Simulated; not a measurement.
C3F3, charge +1, triplet (typed; the unrestricted solution is spin-contaminated), geometry from GFN2-xTB of the parent state (a state made from the parent by changing its charge; the spin is typed, not shown lowest); HF/STO-3G.

The input:
Input:
```yaml
crystal:
  periodic: [false, false, false]
  atoms:
    - {symbol: C, position_ang: [2.40424185, 0.02022529, 0.08481996]}
    - {symbol: C, position_ang: [1.21200987, 0.01019583, 0.04275885]}
    - {symbol: C, position_ang: [-0.26204028, -0.00220437, -0.00924460]}
    - {symbol: F, position_ang: [-0.70984126, -0.97704858, -0.80217770]}
    - {symbol: F, position_ang: [-0.78714150, -0.19345774, 1.20206903]}
    - {symbol: F, position_ang: [-0.73915819, 1.15169515, -0.47878081]}
basis:
  gaussian:
    orbitals: STO-3G
hamiltonian:
  xc: hf
total_charge: 1
magnetization: {spin_polarized: true, initial_magnetization: 2}
```

Q: What does the program print? Leave out banner, timings and long lists.

A: 
```
Functional definition: HF
438 factors; integrals over basis functions are off by at most 3.3e-5 eV
mean field evaluation 1: about -11034.0562 eV, gradient 3.1e1 eV
mean field evaluation 2: about -11034.2609 eV, gradient 3.1e1 eV
mean field evaluation 4: about -11041.9826 eV, gradient 3.5e0 eV
mean field evaluation 8: about -11042.4044 eV, gradient 6.0e-1 eV
mean field evaluation 16: about -11042.1996 eV, gradient 3.0e0 eV
mean field evaluation 32: about -11042.3299 eV, gradient 1.6e0 eV
mean field evaluation 64: about -11042.2854 eV, gradient 1.3e0 eV
mean field evaluation 96: about -11040.7445 eV, gradient 2.1e0 eV
mean field evaluation 128: about -11041.9822 eV, gradient 3.5e0 eV
mean field -11042.43140359 eV, -405.8018692532 hartree, gradient 7.0e-6 eV, S^2 2.167507; 3 other end points of the search recorded, 0 dependent functions left out
reference -11042.43140359 eV, -405.8018692532 hartree; 23, 21 occupied and 7, 9 virtual orbitals, 438 factors
Total energy: -11042.43140359 eV, -405.8018692532 hartree
```
